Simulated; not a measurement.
Isolated molecules relaxed with PBE0-D4/def2-TZVP; ΔE leaves out vibrations. CCSD(T)/CBS adds triple-zeta CCSD(T) − MP2 to the extrapolated MP2 energy (def2 sets, frozen cores). This one scheme is used for every species. DFT in def2-TZVPP. B3LYP here is the variant with VWN-RPA as its local correlation; programs differ in this. Each species was taken in one conformer, which may not be the lowest.

Consider the substitution at a C–C bond: `C=CC(=O)OCC` + CH₃OH → `CCOC(=O)OC` + `C=C`.

`C=CC(=O)OCC`:

Z-matrix (Å, degrees):
```
C
C 1 1.509
O 1 1.433 2 111.4
H 1 1.091 2 111.1 3 -121.5
H 1 1.091 2 111.4 3 116.3
H 2 1.092 1 110.8 3 -56.6
H 2 1.091 1 110.7 3 64.5
H 2 1.093 1 109.7 3 -176.1
C 3 1.340 1 116.3 2 -84.3
C 9 1.479 3 110.5 1 179.5
O 9 1.204 3 124.1 1 -0.7
C 10 1.325 9 120.6 3 179.7
H 10 1.084 9 117.0 3 -0.3
H 12 1.084 10 120.1 9 0.0
H 12 1.083 10 121.6 9 -180.0
```

CH₃OH:

```xyz
6

C    -0.077   -0.225   -0.265
O    -0.287    0.836    0.638
H    -0.972   -0.301   -0.883
H     0.068   -1.185    0.244
H     0.779   -0.046   -0.928
H     0.489    0.921    1.194
```

`CCOC(=O)OC`:

Cartesian coordinates in Å:
```
C -1.674 -1.719 0.065
C -0.205 -1.769 -0.272
O 0.239 -0.547 -0.876
C 0.549 0.430 -0.032
O 0.520 0.373 1.168
O 0.906 1.492 -0.748
C 1.277 2.627 0.025
H -1.995 -2.686 0.457
H -1.870 -0.961 0.825
H -2.268 -1.495 -0.823
H 0.399 -1.965 0.616
H 0.006 -2.531 -1.023
H 2.132 2.397 0.662
H 0.447 2.955 0.652
H 1.537 3.400 -0.694
```

`C=C`:

Cartesian coordinates in Å:
```
C 0.353 0.169 0.533
C -0.353 -0.169 -0.533
H 1.327 0.639 0.446
H -0.012 -0.012 1.539
H -1.327 -0.639 -0.446
H 0.012 0.012 -1.539
```

```json
{"level": "PBE-D4", "ΔE (kJ/mol)": "-13.0", "difference from CCSD(T)/CBS": "0.2"}
{"level": "r2SCAN-D4", "ΔE (kJ/mol)": "-19.0", "difference from CCSD(T)/CBS": "-5.8"}
{"level": "PBE0-D4", "ΔE (kJ/mol)": "-16.6", "difference from CCSD(T)/CBS": "-3.4"}
{"level": "B3LYP-D4", "ΔE (kJ/mol)": "-16.0", "difference from CCSD(T)/CBS": "-2.8"}
{"level": "ωB97X-V", "ΔE (kJ/mol)": "-21.7", "difference from CCSD(T)/CBS": "-8.5"}
{"level": "ωB97M-V", "ΔE (kJ/mol)": "-19.9", "difference from CCSD(T)/CBS": "-6.7"}
{"level": "B2PLYP", "ΔE (kJ/mol)": "-16.5", "difference from CCSD(T)/CBS": "-3.3"}
{"level": "r2SCAN", "ΔE (kJ/mol)": "-19.3", "difference from CCSD(T)/CBS": "-6.1"}
{"level": "HF/def2-TZVPP", "ΔE (kJ/mol)": "-30.6", "difference from CCSD(T)/CBS": "-17.4"}
{"level": "SCS-MP2/def2-TZVPP", "ΔE (kJ/mol)": "-15.5", "difference from CCSD(T)/CBS": "-2.3"}
{"level": "CCSD/def2-TZVPP", "ΔE (kJ/mol)": "-18.7", "difference from CCSD(T)/CBS": "-5.5"}
{"level": "CCSD(T)/def2-TZVPP", "ΔE (kJ/mol)": "-16.8", "difference from CCSD(T)/CBS": "-3.6"}
{"level": "MP2/def2-QZVPP", "ΔE (kJ/mol)": "-11.2", "difference from CCSD(T)/CBS": "2.0"}
{"level": "SCS-MP2/def2-QZVPP", "ΔE (kJ/mol)": "-13.2", "difference from CCSD(T)/CBS": "0.0"}
{"level": "HF/CBS(def2)", "ΔE (kJ/mol)": "-30.1", "difference from CCSD(T)/CBS": "-16.9"}
{"level": "MP2/CBS(def2)", "ΔE (kJ/mol)": "-9.9", "difference from CCSD(T)/CBS": "3.3"}
{"level": "CCSD(T)/CBS", "ΔE (kJ/mol)": "-13.2", "difference from CCSD(T)/CBS": "0"}
```

Largest T1 diagnostic among the species: 0.014.

In def2-TZVPP, CCSD(T) changes the Hartree–Fock value by +13.8 kJ/mol (the triples alone add +1.9 kJ/mol) and MP2 changes it by +17.2 kJ/mol. From PBE to PBE0 (25 % exact exchange), in def2-TZVPP and without D4, ΔE moves by −3.6 kJ/mol.

CCSD(T)/CBS has its own doubt, a few kJ/mol and more with outer-core shells, so smaller differences from it don't rank the levels.

Wall-clock times of runs on species here (6 to 15 atoms): PBE0-D4/def2-TZVPP single point (4 runs), 0.5 to 3.2 s each on 2 threads, plus one NVIDIA H100 GPU for 2 of the runs; B3LYP-D4/def2-TZVPP single point (4 runs), 0.85 to 4.4 s each on 2 threads, plus one NVIDIA H100 GPU for 2 of the runs; r2SCAN-D4/def2-TZVPP single point (4 runs), 1.1 to 4 s each on 2 threads, plus one NVIDIA H100 GPU for 2 of the runs; MP2/def2-QZVPP single point (2 runs), 4.9 to 7 s each on one NVIDIA H100 GPU, with 2 threads; PBE0-D4/def2-TZVP relaxation (4 runs), 2.9 to 41 s each on 2 threads, plus one NVIDIA H100 GPU for 2 of the runs; CCSD(T)/def2-QZVPP single point (2 runs), 7 to 87 s each on 2 threads, plus one NVIDIA H100 GPU for one of the runs. The processor was AMD EPYC 7R13 (where recorded). Some hosts and some GPUs were shared, so the times are rough. The program was a development build.
